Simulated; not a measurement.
Reactions of Cl$_{2}$FH$_{3}$OSSi$_{2}$ (`O[SiH2]S[Si](F)(Cl)Cl`).

Program: an electronic-structure code. Geometries: PBE0-D4/def2-TZVP. ΔE: electronic, gas phase. CCSD(T)/CBS is the MP2 limit (def2-TZVPP, def2-QZVPP) plus CCSD(T) − MP2 in def2-TZVPP, frozen cores. This one scheme is used for every species. DFT in def2-TZVPP. For Br outer-core shells are correlated without core-valence functions, which leaves a few kJ/mol of doubt a bond. Scalar relativity is left out up to krypton. One conformer a species, not always the lowest.

```
                                                                         reaction  PBE0-D4 (kJ/mol)  B2PLYP (kJ/mol)  ωB97X-V (kJ/mol)
                    `O[SiH2]S[Si](F)(Cl)Cl` + H₂S → `F[Si](S)(Cl)Cl` + `O[SiH2]S`                10                5                 9
    `O[SiH2]S[Si](F)(Cl)Cl` + `S[SiH2]Cl` → `F[Si](Cl)(Cl)S[SiH2]Cl` + `O[SiH2]S`                 5                6                 5
            `O[SiH2]S[Si](F)(Cl)Cl` + `N=C=O` → `O=C=N[Si](F)(Cl)Cl` + `O[SiH2]S`               -22              -37               -29
      `O[SiH2]S[Si](F)(Cl)Cl` + `O[SiH2]S` → `O[SiH2]O[SiH2]S` + `F[Si](S)(Cl)Cl`               -42              -57               -52
      `O[SiH2]S[Si](F)(Cl)Cl` + `[SiH3]Br` → `O[SiH2][SiH2]Br` + `F[Si](S)(Cl)Cl`                76               81                80
                    `O[SiH2]S[Si](F)(Cl)Cl` + NH₃ → `N[Si](F)(Cl)Cl` + `O[SiH2]S`                 2              -12                -7
`O[SiH2]S[Si](F)(Cl)Cl` + `O[SiH]1C=C1` → `O[SiH2]O[SiH]1C=C1` + `F[Si](S)(Cl)Cl`               -34              -52               -44
                 `O[SiH2]S[Si](F)(Cl)Cl` + CH₃SH → `CS[SiH2]O` + `F[Si](S)(Cl)Cl`                10                6                 9
                `O[SiH2]S[Si](F)(Cl)Cl` + CH₃NH₂ → `CN[SiH2]O` + `F[Si](S)(Cl)Cl`                18                6                11
                       `O[SiH2]S[Si](F)(Cl)Cl` + H₂ → `F[SiH](Cl)Cl` + `O[SiH2]S`                51               35                44
```

(1) Give the CCSD(T)/CBS values in the same order. (Best estimate.)

Largest T1 diagnostic: 0.018, for `N=C=O`.

## Answers

(1) Computed: 10, 4, -29, -53, 82, -4, -45, 9, 11, 47 kJ/mol.

Wall times of runs on species here (2 to 12 atoms): PBE0-D4/def2-TZVPP single point (21 runs), 0.05 to 10 s each on 2 to 4 threads, plus one NVIDIA H100 GPU for 2 of the runs; CCSD(T)/def2-QZVPP single point (7 runs), 0.15 to 89 s each on 2 to 4 threads, plus one NVIDIA H100 GPU for one of the runs; MP2/def2-QZVPP single point (14 runs), 4.9 to 35 s each on 2 to 4 threads, plus one NVIDIA H100 GPU for 2 of the runs; PBE0-D4/def2-TZVP vibrational analysis (17 runs), 0.15 s to 5.7 min each on 2 to 4 threads. They ran on various AMD EPYC, Arm Neoverse and Intel Xeon processors (where recorded). Some hosts and some GPUs were shared, and the program was a development build.
